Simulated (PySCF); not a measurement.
These compounds are isomers of formula C$_{4}$H$_{4}$F$_{4}$O$_{2}$.

A. `F[C@@H]1C[C@H](F)OC(F)(F)O1`
B. `CO/C(=C\F)OC(F)(F)F`
C. SMILES C=CO[C@H](F)OC(F)(F)F

Spectrum 1. 1H NMR (500 MHz, computed): δ 6.51 (m, 1H), 6.41 (m, 1H), 5.27 (m, 1H), 4.90 (m, 1H). 13C{1H} NMR (computed): δ 152.1 (CH), 128.9 (C), 119.2 (CH), 103.5 (CH2).

Spectrum 2. 1H NMR (500 MHz, computed): δ 7.09 (m, 1H), 4.29 (s, 3H). 13C{1H} NMR (computed): δ 158.9 (C), 131.3 (CH), 129.0 (C), 59.3 (CH3).

Spectrum 3. 1H NMR (500 MHz, computed): δ 6.24 (m, 2H), 2.62 (m, 1H), 2.37 (m, 1H). 13C{1H} NMR (computed): δ 128.8 (C), 108.3 (CH), 40.5 (CH2).

In vacuum, non-relativistic Hamiltonian, averaged over atoms made equivalent by symmetry, fast rotation or ring inversion, one computed conformer. Coordinates at the GFN2-xTB level; PBE0/pcSseg-1 with gauge-including orbitals; PySCF.

Shifts are taken against calculated references (same method and geometry level): 1H (σref 31.72), 13C (σref 186.93) vs TMS. Splittings of carbon signals by F and P are missing where no couplings were computed. Where no couplings were computed, multiplicities follow the n + 1 count of equivalent neighbours, and m marks all less simple cases (inequivalent or close neighbours, rings, F or P nearby). Shifts are as computed. Against solution values, carbons near 30 ppm lie about +3 ppm off and those near 130 ppm about +5 ppm. Of 1309 compounds with measured shifts, 239 miss one by over three times the rms of a fit or turn the order of signals round; such compounds aren't used in these exercises.

Q: Match each spectrum to its structure.

A: 1–C, 2–B, 3–A.

- Spectrum 1 (C): 4 13C signals; δC 152.1 is an alkene carbon bearing oxygen; δC 128.9 is a CF3 carbon.
- Spectrum 2 (B): 4 13C signals; δC 158.9 is an alkene carbon bearing oxygen; δC 129.0 is a CF3 carbon.
- Spectrum 3 (A): 3 13C signals; δC 128.8 is an sp3 carbon bearing two oxygens; δC 108.3 is an sp3 CH bonded to F and O.

Timing: 3 timed runs behind this (PBE0/pcSseg-1 NMR shielding; inputs of 14 atoms) took 48 to 59 s of wall time each, on one thread of Arm Neoverse N1. The hosts were shared, so the times are rough.
